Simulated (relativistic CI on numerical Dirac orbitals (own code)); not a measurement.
Electric-dipole lines of Rg XXXV

These numbers are calculated, not measured: Dirac-Coulomb-Breit CI, orbitals from a KLI potential per configuration, model QED, unscaled Slater integrals (own radial code, finite nucleus).

Configurations in the expansion (outside the closed core [Kr] 4d10): 4f14 5s2 5p6 5d9, 4f14 5s2 5p6 5d8 5f, 4f14 5s2 5p5 5d10, 4f14 5s2 5p6 5d8 6s, 4f14 5s2 5p6 5d8 5g, 4f14 5s2 5p5 5d9 5f, 4f14 5s 5p6 5d10, 4f14 5s2 5p6 5d7 5f 6s, 4f14 5s2 5p6 5d8 6p, 4f14 5s2 5p5 5d9 5g, 4f14 5s 5p6 5d9 5f, 4f14 5s2 5p6 5d7 6s 6p, 4f14 5s2 5p6 5d8 6d, 4f14 5s2 5p6 5d7 5f 5g, 4f14 5s2 5p5 5d9 6s, 4f14 5s 5p6 5d9 5g, 4f14 5s2 5p6 5d8 6f, 4f14 5s2 5p6 5d8 7s, 4f14 5s2 5p5 5d9 6p, 4f14 5s2 5p6 5d8 7p, 4f13 5s2 5p6 5d10, 4f14 5p6 5d10 5f, 4f14 5p6 5d10 6p, 4f14 5s2 5p6 5d7 6s2, 4f14 5s2 5p6 5d6 5f 6s2, 4f14 5s2 5p6 5d6 5g 6s2, 4f14 5s2 5p5 5d7 5f 6s2, 4f14 5p6 5d10 6s, 4f14 5p5 5d10 5f 6s, 4f14 5p6 5d10 5g, 4f14 5p5 5d10 5f 5g, 4f14 5p6 5d9 6s2, 4f14 5p6 5d8 5f 6s2, 4f14 5p5 5d10 6s2, 4f14 5p6 5d8 5g 6s2, 4f14 5p5 5d9 5f 6s2. Double excitations out of closed p, d and f shells are left out; levels of such configurations are missing from the list, as are those of other unlisted configurations, and high levels can miss mixing partners.

```csv
λ vac (nm),Lower,Upper,A (s⁻¹),log gf,S velocity/length
3.0860,4f14 5s2 5p6 5d9 2D_3/2 [2],4f14 5s2 5p5 5d10 2P°_1/2 [240],1.28e+13,0.56,0.93
3.7897,4f14 5s2 5p6 5d9 2D_5/2 [1],4f14 5s2 5p6 5d8 6p 2F°_7/2 [113],2.60e+12,0.65,0.85
3.8123,4f14 5s2 5p6 5d9 2D_3/2 [2],4f14 5s2 5p6 5d8 6p 2D°_3/2 [115],3.89e+12,0.53,0.82
3.8154,4f14 5s2 5p6 5d9 2D_5/2 [1],4f14 5s2 5p6 5d8 6p 2D°_5/2 [110],2.05e+12,0.43,0.82
4.6018,4f14 5s2 5p6 5d9 2D_5/2 [1],4f14 5s2 5p6 5d8 5f 2P°_3/2 [80],1.03e+13,1.11,0.71
4.6113,4f14 5s2 5p6 5d9 2D_5/2 [1],4f14 5s2 5p6 5d8 5f 2F°_7/2 [78],1.02e+13,1.41,0.71
4.6208,4f14 5s2 5p6 5d9 2D_3/2 [2],4f14 5s2 5p6 5d8 5f 2F°_5/2 [102],1.07e+13,1.31,0.71
4.6435,4f14 5s2 5p6 5d9 2D_5/2 [1],4f14 5s2 5p6 5d8 5f 2D°_5/2 [75],9.37e+12,1.26,0.66
4.7149,4f14 5s2 5p6 5d9 2D_3/2 [2],4f14 5s2 5p6 5d8 5f 2D°_3/2 [101],8.49e+12,1.05,0.65
5.0600,4f14 5s2 5p6 5d9 2D_3/2 [2],4f14 5s2 5p6 5d8 5f 2P°_1/2 [94],4.05e+12,0.49,0.62
5.4805,4f14 5s2 5p6 5d8 5f 2I°_13/2 [6],4f14 5s2 5p6 5d8 5g 2H_11/2 [183],6.69e+11,0.56,0.90
5.4909,4f14 5s2 5p6 5d8 5f 4G°_9/2 [7],4f14 5s2 5p6 5d8 5g 2H_11/2 [183],7.12e+11,0.59,1.11
5.5182,4f14 5s2 5p6 5d8 5f 4H°_11/2 [9],4f14 5s2 5p6 5d8 5g 2H_11/2 [183],8.09e+11,0.65,1.01
5.5566,4f14 5s2 5p6 5d8 5f 4I°_15/2 [15],4f14 5s2 5p5 5d9 5f 4H_13/2 [195],1.29e+12,0.92,0.90
5.5885,4f14 5s2 5p6 5d8 5f 2H°_9/2 [13],4f14 5s2 5p6 5d8 5g 2I_11/2 [186],1.10e+12,0.79,1.21
5.5933,4f14 5s2 5p6 5d8 5f 4H°_11/2 [9],4f14 5s2 5p6 5d8 5g 2I_13/2 [178],7.97e+11,0.72,1.25
5.6431,4f14 5s2 5p6 5d8 5f 2I°_13/2 [6],4f14 5s2 5p6 5d8 5g 2K_15/2 [174],1.19e+12,0.96,1.30
5.7708,4f14 5s2 5p6 5d8 5f 4H°_13/2 [18],4f14 5s2 5p6 5d8 5g 4I_15/2 [179],1.06e+12,0.93,1.21
5.7834,4f14 5s2 5p6 5d8 5f 2I°_13/2 [6],4f14 5s2 5p5 5d9 5f 2H_11/2 [152],1.03e+12,0.79,0.88
5.8348,4f14 5s2 5p6 5d8 5f 4I°_15/2 [15],4f14 5s2 5p6 5d8 5g 4K_17/2 [171],1.18e+12,1.04,1.30
```

Terms are leading LS components. Brackets give the number of a level in order of energy, since labels repeat. The list gives strong lines, with weight on those to low levels, among the lowest 400 of 6698 levels, so that lines to higher ones, which can be the strongest, are missing. Levels whose partners in the same complex of configurations lie outside the list can be far off, and so can their lines. Rates are taken at the computed energies, electric ones in the length gauge. A velocity-to-length ratio far from 1 marks an uncertain rate.

At this charge energies of transitions that change n are usually good to better than 1 %, and those within a shell (Δn = 0) to a few per cent.

LS names give the leading component of a level, which can be under half, so a name can repeat, a term be missing and a line seem to break the LS rules.

Run time: the run behind this needed 11 s of wall time on one thread of Arm Neoverse V2. The host was shared, so the time is rough.
